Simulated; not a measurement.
Reactions of C2H6CdS2 (`C[S][Cd][S]C`).

Computed with an electronic-structure code on PBE0-D4/def2-TZVP structures; ΔE is electronic, products minus reactants. CCSD(T)/CBS is the MP2 limit (def2-TZVPP, def2-QZVPP) plus CCSD(T) − MP2 in def2-TZVPP, frozen cores. This one scheme is used for every species, atoms too. Functionals use def2-TZVPP. No spin–orbit coupling; open shells (•) take unrestricted orbitals. Spin–orbit coupling would lower the free atoms: a little for C, S. def2 core potentials past Kr. Bonds to Cd are less sure, by a few kJ/mol each and by 10 to 20 or more in all where they break to atoms, as the def2 sets lack core-valence functions. Each species was taken in one conformer, which may not be the lowest.

```tsv
reaction	CCSD/CBS(def2) (kJ/mol)	revPBE-D4 (kJ/mol)	r2SCAN-D4 (kJ/mol)	PBE-D4 (kJ/mol)	CCSD(T)/CBS(def2) (kJ/mol)
`C[S][Cd][S]C` + H₂O → `C[S][Cd][OH]` + CH₃SH	75	72	71	72	76
`C[S][Cd][S]C` + NH₃ → `C[S][Cd][NH2]` + CH₃SH	92	90	92	90	92
`C[S][Cd][S]C` + H–F → `C[S][Cd][F]` + CH₃SH	40	37	34	37	43
`C[S][Cd][S]C` → 2 C• + Cd (atom) + 6 H• + 2 S•	3503	3543	3588	3627	3560
`C[S][Cd][S]C` + HCl → `C[S][Cd][Cl]` + CH₃SH	-48	-36	-43	-37	-44
`C[S][Cd][S]C` + `CNC` → `C[S][Cd][N](C)C` + CH₃SH	106	98	102	100	103
```

Largest T1 diagnostic: 0.015, for Cd (atom).

Wall-clock times of runs on species here: PBE0-D4/def2-TZVP vibrational analysis (11 runs), 0.8 s to 3.4 min each. They ran on 2 to 4 threads of various AMD EPYC, Arm Neoverse and Intel Xeon processors (where recorded), plus one NVIDIA H100 GPU for one of the runs. Some shared hosts and GPUs; development build.
